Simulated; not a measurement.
Effect of the nuclear size on the radon ion Rn+, [Hg] 6p5. All-electron calculation, Dirac Kohn-Sham, PBE, spin-unpolarised, spherical densities, finite nucleus; open shells are shared between the two j in proportion to 2j + 1; Fermi nuclear charge, rms radius 5.6915 fm. Program: a radial shooting solver on a logarithmic mesh with Libxc functionals. The rms radius is varied about that value; shifts are against it.

rms radius (fm) = 4.6841: total energy shift (eV) -66.1; density at nucleus (e/bohr^3) 4.132e+06; 1s1/2 shift (meV) -26000; 2s1/2 shift (meV) -4120; 5p1/2 shift (meV) -0.096; 6s1/2 shift (meV) -8.57; 6p1/2 shift (meV) 0.374; 6p3/2 shift (meV) 0.831; 7s1/2 (empty) shift (meV) -1.18
rms radius (fm) = 5.2305: total energy shift (eV) -31.1; density at nucleus (e/bohr^3) 3.917e+06; 1s1/2 shift (meV) -12200; 2s1/2 shift (meV) -1940; 5p1/2 shift (meV) -0.048; 6s1/2 shift (meV) -4.03; 6p1/2 shift (meV) 0.175; 6p3/2 shift (meV) 0.391; 7s1/2 (empty) shift (meV) -0.554
rms radius (fm) = 5.6915: total energy shift (eV) 0; density at nucleus (e/bohr^3) 3.76e+06; 1s1/2 shift (meV) 0.000; 2s1/2 shift (meV) 0.000; 5p1/2 shift (meV) 0.000; 6s1/2 shift (meV) 0.000; 6p1/2 shift (meV) 0.000; 6p3/2 shift (meV) 0.000; 7s1/2 (empty) shift (meV) 0.000
rms radius (fm) = 6.2322: total energy shift (eV) 38.1; density at nucleus (e/bohr^3) 3.598e+06; 1s1/2 shift (meV) 15000; 2s1/2 shift (meV) 2380; 5p1/2 shift (meV) 0.066; 6s1/2 shift (meV) 4.94; 6p1/2 shift (meV) -0.214; 6p3/2 shift (meV) -0.480; 7s1/2 (empty) shift (meV) 0.680
rms radius (fm) = 6.8412: total energy shift (eV) 83.2; density at nucleus (e/bohr^3) 3.439e+06; 1s1/2 shift (meV) 32800; 2s1/2 shift (meV) 5180; 5p1/2 shift (meV) 0.153; 6s1/2 shift (meV) 10.8; 6p1/2 shift (meV) -0.467; 6p3/2 shift (meV) -1.05; 7s1/2 (empty) shift (meV) 1.48

Slopes of the eigenvalues against <r^2> in GHz/fm^2, as finite differences over the two radii next to the reference (eigenvalue slopes, not the field-shift constants of lines): 1s1/2 574000, 2s1/2 90900, 5p1/2 2.40, 6s1/2 189, 6p1/2 -8.21, 6p3/2 -18.3, 7s1/2 (empty) 26.0.

Cost: 5 timed runs behind this took 0.23 to 0.24 s of wall time each (median 0.23 s), on one thread (processor not recorded).
